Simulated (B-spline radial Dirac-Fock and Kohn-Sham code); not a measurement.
Scattering functions of At⁷²⁺

System: astatine as At⁷²⁺, 1s2 2s2 2p6 3s2 3p1.

Input of the calculation (task.json; shells as n, l, electrons):

```json
{"items": [{
  "Z": 85,
  "q": 72,
  "cfg": [[1, 0, 2], [2, 0, 2], [2, 1, 6], [3, 0, 2], [3, 1, 1]],
  "A": 210,
  "rrms": 5.5391,
  "do": ["scatter"],
  "s": [0.0, 0.05, 0.1, 0.15, 0.2, 0.25, 0.3, 0.35, 0.4, 0.45, 0.5, 0.6, 0.7, 0.8, 0.9, 1.0, 1.1, 1.2, 1.4, 1.6, 1.8, 2.0, 2.5, 3.0, 3.5, 4.0, 5.0, 6.0],
  "pz": [0, 0.1, 0.14, 0.2, 0.28, 0.4, 0.56, 0.79, 1.1, 1.6, 2.2, 3.1, 4.4, 6.2, 8.7, 12.0, 17.0, 25.0, 35.0, 49.0, 69.0],
  "hv_scatter": [2000, 8047.8, 17479.3, 20000, 30000, 50000, 100000, 1000000]
}]}
```

Launch: `python xray_run.py task.json out`

These are calculated numbers from an atomic code on a B-spline grid; the model is relativistic Hartree-Fock (Dirac-Fock) wave functions, averaged over the configuration. f₀ is the Fourier transform of the spherical electron density, S the Waller-Hartree incoherent function, and s = sin θ/λ.

| s (Å⁻¹) | f₀ | S |
| --- | --- | --- |
| 0 | 13.000 | 0.000 |
| 0.05 | 12.998 | 0.003 |
| 0.1 | 12.992 | 0.012 |
| 0.15 | 12.981 | 0.028 |
| 0.2 | 12.966 | 0.049 |
| 0.25 | 12.947 | 0.076 |
| 0.3 | 12.924 | 0.109 |
| 0.35 | 12.897 | 0.148 |
| 0.4 | 12.866 | 0.193 |
| 0.45 | 12.831 | 0.243 |
| 0.5 | 12.792 | 0.298 |
| 0.6 | 12.703 | 0.423 |
| 0.7 | 12.600 | 0.566 |
| 0.8 | 12.482 | 0.726 |
| 0.9 | 12.352 | 0.900 |
| 1 | 12.209 | 1.086 |
| 1.1 | 12.056 | 1.282 |
| 1.2 | 11.893 | 1.485 |
| 1.4 | 11.542 | 1.906 |
| 1.6 | 11.165 | 2.333 |
| 1.8 | 10.770 | 2.754 |
| 2 | 10.366 | 3.160 |
| 2.5 | 9.361 | 4.077 |
| 3 | 8.427 | 4.853 |
| 3.5 | 7.603 | 5.524 |
| 4 | 6.893 | 6.132 |
| 5 | 5.739 | 7.230 |
| 6 | 4.798 | 8.189 |

f₀ starts at the number of electrons, 13, and has fallen to half at s ≈ 4.34 Å⁻¹. The sum of ⟨r²⟩ over the electrons is 0.1146 bohr².
